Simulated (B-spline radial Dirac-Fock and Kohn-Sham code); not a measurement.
# Subshell cross sections of Cs⁵⁺, photon energy 452 eV

System: cesium as Cs⁵⁺, [Kr] 4d10 5s2 5p2.

The run's input, task.json:

```json
{"items": [{
  "Z": 55,
  "q": 5,
  "cfg": [[1, 0, 2], [2, 0, 2], [2, 1, 6], [3, 0, 2], [3, 1, 6], [3, 2, 10], [4, 0, 2], [4, 1, 6], [4, 2, 10], [5, 0, 2], [5, 1, 2]],
  "A": 133,
  "rrms": 4.8041,
  "do": ["binding", "quiet", "photo", "scan"],
  "hv": [25.9, 29.9, 39.6, 74.0, 150.0, 198.0, 215.0, 363.0, 395.0, 452.0, 578.0, 696.0, 1040.0, 1150.0, 4030.0, 5020.0, 10400.0, 21600.0, 35300.0, 53600.0, 58900.0, 59200.0, 151000.0]
}]}
```

Launch: `python xray_run.py task.json out`

Calculated with a B-spline atomic structure program, using a relativistic central-field model (Hartree-Slater potential of the initial state, Latter tail, multipole expansion of the photon field, Dirac-Fock thresholds). The asymmetry parameter β is from the dipole term alone. Kinetic energies are from the vacuum level. Open shells are spread statistically over j, without multiplet splitting.

```
subshell  electrons  binding (eV)  kinetic (eV)  σ (kb)     β
      4s          2         307.1         144.9    92.3  1.97
   4p1/2          2         250.8         201.2    85.7  1.16
   4p3/2          4         236.9         215.1     210  1.17
   4d3/2          4         143.9         308.1     281  0.90
   4d5/2          6         141.7         310.3     422  0.97
      5s          2         83.53         368.5    21.3  1.97
   5p1/2       0.67         69.54         382.5    6.23  1.47
   5p3/2       1.33         67.25         384.8    14.3  1.44
```

Branching ratios of the spin-orbit partners (statistical value in brackets): 4p 2.45 (2.00), 4d 1.51 (1.50), 5p 2.30 (2.00).

Run: 3.7 s of CPU time on 1 thread of Intel(R) Xeon(R) 6975P-C (shared host), peak memory 0.36 GiB.
